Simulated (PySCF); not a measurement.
[Ru(NCH)(H2O)5]3+ holds Ru(III), d5, at total charge +3. The structure is a PBE0-D3(BJ)/def2-SVP, IEF-PCM water geometry optimised for multiplicity 2; coordination octahedral, point group C1, metal–donor distances 1.97–2.08 Å.

The d shell alone is too small an active space for [Ru(NCH)(H2O)5]3+ (an active orbital has only 0.67 squared overlap with the free ion's shell): its levels, fitted parameters, g values and moments show what this model gives and aren't sound predictions.

```
19

Ru    0.0000    0.0000    0.0000
N    -0.0012    0.0006    1.9677
C    -0.0022    0.0003    3.1151
H    -0.0034   -0.0011    4.2037
O    -0.0079    0.0728   -2.0820
H     0.7889   -0.2216   -2.5557
H    -0.7561   -0.3402   -2.5470
O     2.0060   -0.0099    0.0094
H     2.5220    0.3523   -0.7328
H     2.4916    0.1674    0.8344
O    -2.0053   -0.0279    0.0031
H    -2.5228    0.3296   -0.7405
H    -2.4954    0.1452    0.8264
O     0.0111    1.9982   -0.0683
H    -0.3052    2.5352    0.6798
H    -0.2445    2.4356   -0.9008
O    -0.0069   -2.0044    0.0010
H     0.2734   -2.5044    0.7877
H     0.2738   -2.4905   -0.7945
```

Method (PySCF 2.14, density fitting): CASSCF(5,5) with orbitals averaged over all microstates of the shell, strongly contracted NEVPT2 on the averaged canonical orbitals; basis x2c-TZVPall on the metal, x2c-SVPall elsewhere; spin-free X2C; IEF-PCM water; spin-orbit coupling by state interaction with the mean-field operator over all roots.

Task: Which term lies lowest, and with what spin?

Result: 2T2g-like (S = 1/2, orbital degeneracy 1), with 5.0 electrons in the lower (t2g-type) set and 0.0 in the upper (eg-type) set, by NEVPT2.

Task: List the excited states of the same spin.

Result: By NEVPT2, the lowest six: 2T2g-like at 6263 cm⁻¹ (1597 nm); 2T2g-like at 7548 cm⁻¹ (1325 nm); a 2S+1 = 2 state (34 % 2I) at 27319 cm⁻¹ (366 nm); 2T1g-like at 30288 cm⁻¹ (330 nm); 2T1g-like at 31310 cm⁻¹ (319 nm); 2T2g-like at 32654 cm⁻¹ (306 nm). The strongest, at 30288 cm⁻¹, has f = 5.4e-05.

Task: Which is the lowest state of another spin?

Result: 4T1g-like at 20673 cm⁻¹ by NEVPT2; CASSCF alone puts it at 15615 cm⁻¹ above the same ground state.

Task: What ligand-field parameters describe the result?

Result: At CASSCF level (the NEVPT2 levels don't fit a ligand-field model well): orbital energies 0, 1093, 6170, 31406, 32068 cm⁻¹; 10Dq = 29317 cm⁻¹ (difference of the means of two sets cut by energy, which in a strongly distorted field needn't be the cubic ones); B = 762 cm⁻¹; C = 3079 cm⁻¹; B over its free-ion value at the same level 0.836; rms of the fit 297 cm⁻¹; ζ = 1062 cm⁻¹ (free ion 1163).

Task: What are the magnetic parameters?

Result: The ground doublet has g = 1.697, 2.334, 2.418. μeff is 1.96 μB at 300 K and 1.89 μB at 10 K; the spin-only value is 1.73 μB.

NEVPT2 lifts 2T2g-like from 5478 to 7548 cm⁻¹; on the d shell alone such lifts tend to overshoot. NEVPT2 on the d shell alone tends to put d–d bands too high for such charged or covalently bound ions. Gaps between spin states lean to high spin in this active space.

The job took 34 s on one thread of Arm Neoverse V1 (shared host), with 216 basis functions and a peak of 0.93 GiB, launched as `OMP_NUM_THREADS=1 python lf_run.py task.json out`.
